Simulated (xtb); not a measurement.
The aim was a calculation of C4H5 (SMILES [CH2-]C#CC), charge -1, singlet, at a GFN2-xTB geometry, atoms displaced at random by about 0.06 Å a coordinate with GFN2-xTB in xtb 6.7.1.

The xtb input:
```
$ xtb mol.xyz --gfn 2 --chrg -1 --uhf 0 --opt --cycles 2 --json

# file mol.xyz
9

C      0.01401048     0.00912149     2.03268085
C      0.00127336    -0.05126261     0.67458856
C      0.12216546    -0.44094547    -0.62576650
C      0.03422569     0.28794380    -1.98554598
H     -0.86605738     0.00851883     2.59999285
H      0.93093786    -0.03870659     2.52524715
H     -0.02400251     1.36057300    -1.87540732
H      0.90784803    -0.05739434    -2.44652977
H     -0.87260853    -0.08195600    -2.49336485
```

The log (banner, timings and long lists left out):

```
 Mol. C6AA /au·bohr⁶  :       1116.541798
 Mol. C8AA /au·bohr⁸  :      25274.378791
 Mol. α(0) /au        :         52.717930

Wiberg/Mayer (AO) data.
largest (>0.10) Wiberg bond orders for each atom

 ---------------------------------------------------------------------------
     #   Z sym  total        # sym  WBO       # sym  WBO       # sym  WBO
 ---------------------------------------------------------------------------
     1   6 C    3.753 --     2 C    1.565     5 H    0.956     6 H    0.954
                             3 C    0.232
     2   6 C    3.952 --     3 C    2.336     1 C    1.565
     3   6 C    3.622 --     2 C    2.336     4 C    0.986     1 C    0.232
     4   6 C    3.962 --     3 C    0.986     8 H    0.980     9 H    0.980
                             7 H    0.972
     5   1 H    0.988 --     1 C    0.956
     6   1 H    0.988 --     1 C    0.954
     7   1 H    0.997 --     4 C    0.972
     8   1 H    0.998 --     4 C    0.980
     9   1 H    0.998 --     4 C    0.980
 ---------------------------------------------------------------------------

Topologies differ in total number of bonds
Writing topology from bond orders to xtbtopo.mol

molecular dipole:
                 x           y           z       tot (Debye)
 q only:       -0.063       0.100      -0.905
   full:       -0.064       0.478      -0.963       2.738
molecular quadrupole (traceless):
                xx          xy          yy          xz          yz          zz
 q only:        5.129       0.055       5.638      -0.073       0.486     -10.767
  q+dip:        3.661       0.025       2.496      -0.116       0.299      -6.157
   full:        4.748       0.046       2.829      -0.070      -0.106      -7.577

optimized geometry written to: xtbopt.xyz

           -------------------------------------------------
          | TOTAL ENERGY              -11.152617179601 Eh   |
          | GRADIENT NORM               0.029342067506 Eh/α |
          | HOMO-LUMO GAP               4.227834391584 eV   |
           -------------------------------------------------

normal termination of xtb
```

Question: Find the mistake and give the fix.

Answer: --cycles 2 stops the optimiser early. The run doesn't converge: `*** FAILED TO CONVERGE GEOMETRY OPTIMIZATION IN 2 ITERATIONS ***`. Mend: leave the default.
```diff
-$ xtb mol.xyz --gfn 2 --chrg -1 --uhf 0 --opt --cycles 2 --json
+$ xtb mol.xyz --gfn 2 --chrg -1 --uhf 0 --opt --json
```
The mended run converges to -11.15312 Eh.
